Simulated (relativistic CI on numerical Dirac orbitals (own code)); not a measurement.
# Calculated levels, Bh¹⁰⁵⁺

Calculated at this level of theory: Dirac-Coulomb-Breit CI, separate exchange-only KLI orbitals for each configuration, QED by a radiative potential, unscaled Slater integrals (own radial code, finite nucleus).

Configuration list: 1s2, 1s 2s, 1s 2p, 1s 3s, 1s 3p, 1s 3d, 1s 4s, 1s 4p, 1s 4d, 1s 4f, 1s 5s, 1s 5p, 1s 5d, 1s 5f, 1s 5g, 1s 6s, 1s 6p, 1s 6d, 2s2. Levels of other configurations are missing.

| No. | Configuration | Term | J | E (eV) | % | Lifetime (s) | jj configuration (%) |
| --- | --- | --- | --- | --- | --- | --- | --- |
| 1 | 1s2 | 1S | 0 | 0 | 100 |  | closed (100) |
| 2 | 1s 2s | 3S | 1 | 137915 | 100 | 1.42e-15 | 1s 2s (100) |
| 3 | 1s 2p | 3P° | 1 | 138012 | 67 | 1.77e-17 | 1s 2p1/2 (100) |
| 4 | 1s 2p | 3P° | 0 | 138240 | 100 |  | 1s 2p1/2 (100) |
| 5 | 1s 2s | 1S | 0 | 138323 | 100 |  | 1s 2s (100) |
| 6 | 1s 2p | 3P° | 2 | 147487 | 100 | 7.76e-16 | 1s 2p3/2 (100) |
| 7 | 1s 2p | 1P° | 1 | 147561 | 67 | 1.15e-17 | 1s 2p3/2 (100) |
| 8 | 1s 3s | 3S | 1 | 166513 | 100 | 3.80e-16 | 1s 3s (100) |
| 9 | 1s 3p | 3P° | 1 | 166530 | 67 | 6.20e-17 | 1s 3p1/2 (100) |
| 10 | 1s 3p | 3P° | 0 | 166587 | 100 | 2.05e-16 | 1s 3p1/2 (100) |
| 11 | 1s 3s | 1S | 0 | 166619 | 100 | 4.36e-16 | 1s 3s (100) |
| 12 | 1s 3p | 3P° | 2 | 169357 | 100 | 5.11e-16 | 1s 3p3/2 (100) |
| 13 | 1s 3d | 3D | 2 | 169361 | 60 | 9.38e-17 | 1s 3d3/2 (100) |
| 14 | 1s 3d | 3D | 1 | 169374 | 100 | 9.88e-17 | 1s 3d3/2 (100) |
| 15 | 1s 3p | 1P° | 1 | 169381 | 67 | 3.63e-17 | 1s 3p3/2 (100) |
| 16 | 1s 3d | 3D | 3 | 169994 | 100 | 1.23e-16 | 1s 3d5/2 (100) |
| 17 | 1s 3d | 1D | 2 | 170002 | 60 | 1.16e-16 | 1s 3d5/2 (100) |
| 18 | 1s 4s | 3S | 1 | 176055 | 100 | 6.26e-16 | 1s 4s (100) |
| 19 | 1s 4p | 3P° | 1 | 176061 | 67 | 1.48e-16 | 1s 4p1/2 (100) |
| 20 | 1s 4p | 3P° | 0 | 176083 | 100 | 3.68e-16 | 1s 4p1/2 (100) |
| 21 | 1s 4s | 1S | 0 | 176097 | 100 | 6.89e-16 | 1s 4s (100) |
| 22 | 1s 4p | 3P° | 2 | 177230 | 100 | 8.18e-16 | 1s 4p3/2 (100) |
| 23 | 1s 4d | 3D | 2 | 177232 | 60 | 2.10e-16 | 1s 4d3/2 (100) |
| 24 | 1s 4d | 3D | 1 | 177238 | 100 | 2.23e-16 | 1s 4d3/2 (100) |
| 25 | 1s 4p | 1P° | 1 | 177241 | 67 | 8.36e-17 | 1s 4p3/2 (100) |
| 26 | 1s 4f | 3F° | 3 | 177502 | 57 | 5.11e-16 | 1s 4f5/2 (100) |
| 27 | 1s 4d | 3D | 3 | 177503 | 100 | 2.83e-16 | 1s 4d5/2 (100) |
| 28 | 1s 4f | 3F° | 2 | 177504 | 100 | 5.12e-16 | 1s 4f5/2 (100) |
| 29 | 1s 4d | 1D | 2 | 177506 | 60 | 2.60e-16 | 1s 4d5/2 (100) |
| 30 | 1s 4f | 3F° | 4 | 177628 | 100 | 5.51e-16 | 1s 4f7/2 (100) |

Energies count from the lowest computed level; ° marks odd parity; lifetimes are radiative, by E1, M1, E2, M2 decay to levels of this space only; some are left blank where a channel outside the calculation adds to the decay or the decay crosses a small, uncertain gap. Filled j subshells are mostly left out of the jj labels.

The mean weight of the leading LS term, summed over parents, in these 30 levels is 87 %, and that of the leading jj configuration (from the same eigenvectors) 100 %, so jj coupling describes them better and the LS labels are nominal.

At this charge energies of transitions that change n are usually good to better than 1 %, and those within a shell (Δn = 0) to a few per cent.

LS names give the leading component of a level, which can be under half, so a name can repeat, a term be missing and a line seem to break the LS rules.

Cost: a run of the calculation behind this took 1.6 s of wall time on one thread (processor not recorded).
